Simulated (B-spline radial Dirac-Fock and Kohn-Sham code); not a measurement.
# Scattering functions of Rn⁵⁹⁺

System: the Rn⁵⁹⁺ ion, configuration [Ar] 3d9.

These are calculated numbers from a B-spline atomic structure program; the model is relativistic Hartree-Fock (Dirac-Fock) wave functions, averaged over the configuration. f₀ is the Fourier transform of the spherical electron density, S the Waller-Hartree incoherent function, and s = sin θ/λ.

| s (Å⁻¹) | f₀ | S |
| --- | --- | --- |
| 0 | 27.000 | 0.000 |
| 0.03 | 26.997 | 0.003 |
| 0.04 | 26.994 | 0.005 |
| 0.05 | 26.991 | 0.008 |
| 0.07 | 26.982 | 0.015 |
| 0.08 | 26.977 | 0.020 |
| 0.11 | 26.957 | 0.037 |
| 0.14 | 26.930 | 0.060 |
| 0.17 | 26.897 | 0.088 |
| 0.22 | 26.827 | 0.147 |
| 0.28 | 26.721 | 0.237 |
| 0.35 | 26.565 | 0.369 |
| 0.44 | 26.317 | 0.579 |
| 0.56 | 25.906 | 0.924 |
| 0.71 | 25.270 | 1.454 |
| 0.89 | 24.350 | 2.214 |
| 1.13 | 22.903 | 3.388 |
| 1.43 | 20.849 | 5.019 |
| 1.81 | 18.079 | 7.163 |
| 2.29 | 14.701 | 9.738 |
| 2.9 | 11.123 | 12.548 |
| 3.68 | 8.045 | 15.355 |
| 4.65 | 6.049 | 17.934 |

f₀ starts at the number of electrons, 27, and has fallen to half at s ≈ 2.49 Å⁻¹. The sum of ⟨r²⟩ over the electrons is 0.4870 bohr².
